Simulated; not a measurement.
Consider the isomerisation: `CC(N)[SiH2]N` → `C[SiH](N)CN`.

Gas-phase electronic energies from the program, PBE0-D4/def2-TZVP geometries. CCSD(T)/CBS is the MP2 limit (def2-TZVPP, def2-QZVPP) plus CCSD(T) − MP2 in def2-TZVPP, frozen cores. Functionals use def2-TZVPP. One conformer a species, not always the lowest.

```tsv
level	ΔE (kJ/mol)
PBE0	-45.2
MP2/def2-QZVPP	-43.1
```

(1) What does CCSD(T)/CBS give? (An estimate is asked.)

Largest T1 diagnostic among the species: 0.010.

Answers

(1) The program gave: -42.7 kJ/mol. The listed levels differ from it by -2.5, -0.4 kJ/mol.

CCSD(T)/CBS has its own doubt, a few kJ/mol and more with outer-core shells, so smaller differences from it don't rank the levels.

Wall-clock times of runs on species here: CCSD(T)/def2-TZVPP single point (2 runs), 12 to 16 min each. They ran on 4 threads of Arm Neoverse V1 or Arm Neoverse V2. Shared hosts; development build.
